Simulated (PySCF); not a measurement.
# A survey of $^{33}$S NMR shifts

Method: GFN2-xTB geometry, σ from GIAO-PBE0/pcSseg-1, in PySCF 2.14.0 with density-fitted response routines (non-relativistic, single conformer, one averaged value for each set of equivalent atoms, no solvent model).

Shieldings were converted by a linear fit to measured shifts: $^{33}$S: δ = 158.28 − 0.937σ (rms 33.3 ppm, 20 shifts vs sulfate, solution or neat liquid). A few per cent of atoms miss by over 2 rms, more outside the fitted compound classes.

**Question.** Give the $^{33}$S shifts of `CC#CC[Si@@H](S)C(F)F`, `F[C@@H]1CSC=CC[Si@@H]1F`, `CCSCC[SiH](F)F`.

**Answer.** 
```json
{"compound": "CC#CC[Si@@H](S)C(F)F", "environment": "sulfur bonded to Si, H", "δ (ppm)": "-585"}
{"compound": "F[C@@H]1CSC=CC[Si@@H]1F", "environment": "sulfide sulfur", "δ (ppm)": "-303"}
{"compound": "CCSCC[SiH](F)F", "environment": "sulfide sulfur", "δ (ppm)": "-270"}
```

**Question.** Order these by $^{33}$S shift, lowest first.
A. C=C[SiH2][C@@H]1S[C@@H]1C(F)F
B. CC(C)S[C@@H]1C[Si@H]1C(F)F
C. FC(F)CCSC[SiH3]
D. CSC1=C(F)[C@H](F)[SiH2]C1
E. C=C(C(=O)O)S(C)(=O)=O
F. C[SiH2]S[SiH2][SiH3]

**Answer.** F (-622 ppm, sulfur bonded to 2 Si), A (-477 ppm, sulfide sulfur), C (-339 ppm, sulfide sulfur), D (-293 ppm, sulfide sulfur), B (-223 ppm, sulfide sulfur), E (-39 ppm, sulfone sulfur).

Timing: 9 timed runs behind this (PBE0/pcSseg-1 NMR shielding; inputs of 15 to 22 atoms) took 36 s to 1.8 min of wall time each (median 69 s), on one thread of Arm Neoverse N1 or Arm Neoverse V1. The hosts were shared with other jobs, which can slow a run.
